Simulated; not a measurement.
# One elementary step

Start structure (CH4Cl2Si, singlet), relaxed at PBE0-D4/def2-TZVP:

```xyz
8
angstrom
Si 0.0188 1.2323 -0.4635
C 1.0719 -0.3344 -0.3564
H -2.0963 0.1239 1.2347
Cl -1.2111 0.5339 2.0736
Cl -1.7077 0.3629 -1.3690
H 1.4892 -0.4884 -1.3615
H 1.9125 -0.1923 0.3285
H 0.5225 -1.2378 -0.0864
```

The step: CH₃ClSi ([CH3][Si][Cl]) + HCl → SiCl₂ + CH₄; bonds formed: Si1–Cl4, C2–H3; bonds broken: Si1–C2, H3–Cl4. Program: an electronic-structure code. Basis: def2-TZVPP and def2-QZVPP. Cores are frozen in the correlated methods. Extrapolation: Hartree–Fock as exp(−7.88 √X), correlation as X^−2.97. Energies below are by CCSD(T) at an estimated basis limit (MP2 extrapolated from triple and quadruple zeta, plus CCSD(T) − MP2 in triple zeta).

**Question.** What are the electronic barrier and the energy of the step, from the start structure to the end structure? (An estimate is asked for; the value comes from the calculation.)

**Answer.** The calculation gives: Barrier 61.8 kJ/mol; step energy -133.5 kJ/mol (downhill); reverse barrier, their difference, 195.3 kJ/mol. Barrier and step energy count from the start structure, the reverse barrier from the end structure.

The saddle point: One imaginary mode of 784i cm⁻¹.
```json
{"pair": "Si1–Cl4", "start (Å)": "2.90", "saddle (Å)": "2.47", "end (Å)": "2.08"}
{"pair": "C2–H3", "start (Å)": "3.57", "saddle (Å)": "1.53", "end (Å)": "1.09"}
{"pair": "Si1–C2", "start (Å)": "1.89", "saddle (Å)": "2.03", "end (Å)": "3.50"}
{"pair": "H3–Cl4", "start (Å)": "1.29", "saddle (Å)": "1.46", "end (Å)": "3.33"}
```

Zero-point energy (harmonic, PBE0-D4): ZPE is 119.4 kJ/mol at the start and 117.0 kJ/mol at the saddle, so the barrier goes from 61.8 to 59.4 kJ/mol.

The T1 diagnostic stays at or below 0.012. The restricted Hartree–Fock reference is unstable towards an unrestricted one at one or more of these structures.

Labels in which every atom is bracketed show which atoms are joined, not bond orders.

For scale, one of the runs: CCSD(T)/def2-TZVPP, 213 basis functions (an equivalent command: `dft run in.yaml --threads 4`). Time: 53 s of wall clock on 4 CPU threads; the host was shared. Peak host memory: 2.8 GiB.
